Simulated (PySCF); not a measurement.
C₂H₅BrOSi.
SMILES with atom numbers: `[SiH3:1][O:2]/[CH:3]=[CH:4]\[Br:5]` (hydrogens: H6, H7, H8 on Si1; H9 on C3; H10 on C4)

The closed-shell SCF was solved with PySCF and density fitting under several settings on one GFN2-xTB geometry (grid level 2 and gas phase unless stated).

```csv
settings,basis functions,SCF cycles,E (Eh),HOMO (eV),LUMO (eV),dipole (D)
PBE0/pcSseg-1,141,12,-3017.1813,-6.81,0.18,0.61
B3LYP/def2-SVPD,168,12,-3017.6274,-6.63,-0.33,0.64
X3LYP/aug-cc-pVDZ,177,12,-3017.8995,-6.61,-0.42,0.69
```

**Question.** Estimate the rows for these settings: (1) WP04/cc-pVDZ, level shift 0.1 Eh; (2) LC-wPBE/6-311G**, level shift 0.3 Eh; (3) PBE0/STO-3G.

**Answer.** 
| settings | basis functions | SCF cycles | E (Eh) | HOMO (eV) | LUMO (eV) | dipole (D) |
| --- | --- | --- | --- | --- | --- | --- |
| WP04/cc-pVDZ, level shift 0.1 Eh | 112 | 10 | -3037.4510 | -7.76 | -1.72 | 0.51 |
| LC-wPBE/6-311G**, level shift 0.3 Eh | 154 | 14 | -3017.5412 | -9.38 | 2.37 | 0.69 |
| PBE0/STO-3G | 47 | 12 | -2984.0773 | -3.57 | 4.16 | 1.07 |

**Question.** Over all rows, what range does the HOMO–LUMO gap span?

**Answer.** From 6.04 eV (WP04/cc-pVDZ, level shift 0.1 Eh) to 11.75 eV (LC-wPBE/6-311G**, level shift 0.3 Eh). The functional of the narrowest has 12 % exact exchange, that of the widest range-separated exact exchange.

**Question.** And the dipole moment?

**Answer.** From 0.51 D (WP04/cc-pVDZ, level shift 0.1 Eh) to 1.07 D (PBE0/STO-3G); the largest is 2.10 times the smallest, and the median is 0.67 D.

**Question.** Compare two rows with the functional PBE0: PBE0/STO-3G and PBE0/pcSseg-1. Which energy is lower, and by how much?

**Answer.** PBE0/pcSseg-1 (141 functions) lies 33.1040 Eh or 20773 kcal/mol below PBE0/STO-3G (47 functions).

Cycle counts include a coarse-grid stage where the run had one. All basis functions are spherical, in the Pople sets too. WP04 was designed for NMR shieldings or shifts; total energies of different functionals aren't comparable.

Conformer computed: `[SiH3:1][O:2]/[CH:3]=[CH:4]\[Br:5]`: Si1–O2–C3–C4 1°.

One conformer stands for the species.

Wall time of the runs with 10 atoms in the input: PBE0/STO-3G NMR shielding, 3.1 s; WP04/cc-pVDZ NMR shielding, 9.1 s; PBE0/pcSseg-1 NMR shielding, 17 s; X3LYP/aug-cc-pVDZ indirect spin-spin coupling, 27 s; LC-wPBE/6-311G** NMR shielding, 28 s; TDDFT B3LYP/def2-SVPD, 37 s. They ran on one thread of Arm Neoverse N1 or Arm Neoverse V1 (where recorded). This isn't a like-for-like benchmark. Some hosts were shared, so the times are rough.
